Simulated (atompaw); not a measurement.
## Pseudopotential generation for Mo: PAW (atompaw), PBEsol, scalar-relativistic.

```json
{
  "Element": "molybdenum (Mo)",
  "Generator": "atompaw 4.2.0.5",
  "Type": "PAW",
  "Functional": "PBEsol",
  "Relativity": "scalar-relativistic",
  "Frozen core": "[Kr]",
  "Valence charge": "6",
  "Reference configuration": "4d5 5s0 5p0 (charge +1)",
  "Partial waves": "5s (bound, empty): rc 3.00 bohr; 5s channel at 2.65 Ry: rc 3.00 bohr; 5p (bound, empty): rc 3.00 bohr; 5p channel at 1 Ry: rc 3.00 bohr; 4d (bound): rc 3.00 bohr; 4d channel at -0.2 Ry: rc 3.00 bohr",
  "Local potential": "ultrasoft scheme with l = 3 at -0.5 Ry, radius 2.00 bohr",
  "Core correction": "smooth core density matched at 1.65 bohr",
  "Augmentation charge": "besselshape compensation charge, radius 2.95 bohr; PAW radius 3.00 bohr; waves and projectors: custom polynom vanderbiltortho"
}
```

All-electron outer shells of the reference configuration (PBEsol, scalar-relativistic, ld1.x):

```json
{"shell": "4p", "level (eV)": "-45.25", "outermost node (bohr)": "0.52", "outermost maximum (bohr)": "1.08"}
{"shell": "4d", "level (eV)": "-10.41", "outermost node (bohr)": "0.53", "outermost maximum (bohr)": "1.38"}
{"shell": "5s", "level (eV)": "-9.80", "outermost node (bohr)": "1.34", "outermost maximum (bohr)": "2.79"}
{"shell": "5p", "level (eV)": "-5.81", "outermost node (bohr)": "1.53", "outermost maximum (bohr)": "3.53"}
```

Problem. Does the generator finish with these settings?

Solution. No. atompaw 4.2.0.5 stopped with "atompaw: The overlap operator has at least one negative eigenvalue!": the overlap operator built from these waves and projectors is not positive definite.

Timing: the atompaw run behind this lasted 1.8 s of wall time on one thread (processor not recorded).
